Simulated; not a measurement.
A set of 12 reactions (hydrogenolysis), with CCSD(T)/CBS values in kJ/mol:

```json
{"reaction": "`C[SiH]1[SiH2]CS1` + H₂ → `C1[SiH2][SiH2]S1` + CH₄", "ΔE": "-21.7"}
{"reaction": "`FCC(F)(F)OCC(F)(F)F` + H₂ → `FC(F)F` + `COC(F)(F)CF`", "ΔE": "-46.7"}
{"reaction": "`O[SiH2][SiH2][SiH3]` + H₂ → `[SiH3][SiH2][SiH3]` + H₂O", "ΔE": "54.4"}
{"reaction": "`F[SiH2]/C=C/[SiH3]` + H₂ → `C=C[SiH3]` + `F[SiH3]`", "ΔE": "-13.1"}
{"reaction": "`N=CC(F)[SiH3]` + H₂ → `N=CCF` + SiH₄", "ΔE": "-46.3"}
{"reaction": "`CC(C)(C)C[Si](Cl)(Cl)Cl` + H₂ → `Cl[SiH](Cl)Cl` + `CC(C)(C)C`", "ΔE": "-15.7"}
{"reaction": "`CS[SiH2]CF` + H₂ → `CS[SiH3]` + `CF`", "ΔE": "-35.6"}
{"reaction": "`FC(F)([SiH3])[SiH3]` + H₂ → `FC(F)[SiH3]` + SiH₄", "ΔE": "-48.5"}
{"reaction": "`CC#[C][GeH2][Cl]` + H₂ → `CC#[C][GeH3]` + HCl", "ΔE": "52.5"}
{"reaction": "`N[B]([SiH3])[GaH2]` + H₂ → `[SiH3][BH][GaH2]` + NH₃", "ΔE": "111.7"}
{"reaction": "`[SiH3]O[SiH2]CCl` + H₂ → `C[SiH2]O[SiH3]` + HCl", "ΔE": "-92.9"}
{"reaction": "`C#CCCCCCC` + H₂ → `C#CCCC` + `CCC`", "ΔE": "-58.9"}
```

Computed with an electronic-structure code on PBE0-D4/def2-TZVP structures; ΔE is electronic, products minus reactants. CCSD(T)/CBS is the MP2 limit (def2-TZVPP, def2-QZVPP) plus CCSD(T) − MP2 in def2-TZVPP, frozen cores. This one scheme is used for every species. DFT in def2-TZVPP. B3LYP here is the variant with VWN-RPA as its local correlation; programs differ in this. For Ga, Ge outer-core shells are correlated without core-valence functions, which leaves a few kJ/mol of doubt a bond. Scalar relativity is left out up to krypton. One conformer a species, not always the lowest.

Question: Give the mean, mean absolute and largest difference (level minus CCSD(T)/CBS, kJ/mol) for: PBE-D4, ωB97X-V, B2PLYP, r2SCAN, B3LYP, HF/def2-TZVPP, MP2/def2-TZVPP, SCS-MP2/def2-TZVPP, CCSD/def2-TZVPP, CCSD(T)/def2-TZVPP, HF/def2-QZVPP, SCS-MP2/def2-QZVPP, MP2/CBS(def2), CCSD/CBS(def2). (Best estimate.)

Answer: The calculation gave: 
```
             level   mean  mean absolute  largest
            PBE-D4    3.4            4.3      7.3
           ωB97X-V   -1.1            1.8     -3.1
            B2PLYP   -6.3            6.8    -15.7
            r2SCAN    0.3            3.0     -7.8
             B3LYP  -11.7           11.7    -28.9
     HF/def2-TZVPP  -24.8           24.8    -46.4
    MP2/def2-TZVPP    3.0            3.8      9.2
SCS-MP2/def2-TZVPP   -2.5            4.3     -8.0
   CCSD/def2-TZVPP   -7.4            7.4    -11.4
CCSD(T)/def2-TZVPP   -2.3            2.5     -5.3
     HF/def2-QZVPP  -25.0           25.0    -47.5
SCS-MP2/def2-QZVPP   -1.4            3.2     -5.2
     MP2/CBS(def2)    5.3            5.4      9.2
    CCSD/CBS(def2)   -5.2            5.2     -8.6
```

The largest T1 diagnostic in the set is 0.015, for `[SiH3][BH][GaH2]` (customary mark 0.02).

CCSD(T)/CBS is a level of theory with its own doubt, and the functionals carry their triple-zeta basis error, so these figures describe this set and don't rank the functionals.

Wall-clock times of runs on species here (2 to 22 atoms): PBE-D4/def2-TZVPP single point (35 runs), 0.1 to 15 s each on 2 to 4 threads, plus one NVIDIA H100 GPU for 4 of the runs; PBE0-D4/def2-TZVPP single point (35 runs), 0.05 to 15 s each on 2 to 4 threads, plus one NVIDIA H100 GPU for 4 of the runs; CCSD(T)/def2-QZVPP single point (11 runs), 0.15 to 44 s each on 2 to 4 threads, plus one NVIDIA H100 GPU for 2 of the runs; PBE0-D4/def2-TZVP relaxation (35 runs), 0.15 to 88 s each on 2 to 4 threads, plus one NVIDIA H100 GPU for 4 of the runs; CCSD(T)/def2-TZVPP single point (35 runs), 0.1 s to 4.4 min each on 2 to 4 threads, plus one NVIDIA H100 GPU for 5 of the runs; PBE0-D4/def2-TZVP vibrational analysis (31 runs), 0.15 s to 6.1 min each on 2 to 4 threads, plus one NVIDIA H100 GPU for one of the runs. They ran on various AMD EPYC, Arm Neoverse and Intel Xeon processors (where recorded). Some hosts and some GPUs were shared, so the times are rough. The program was a development build.
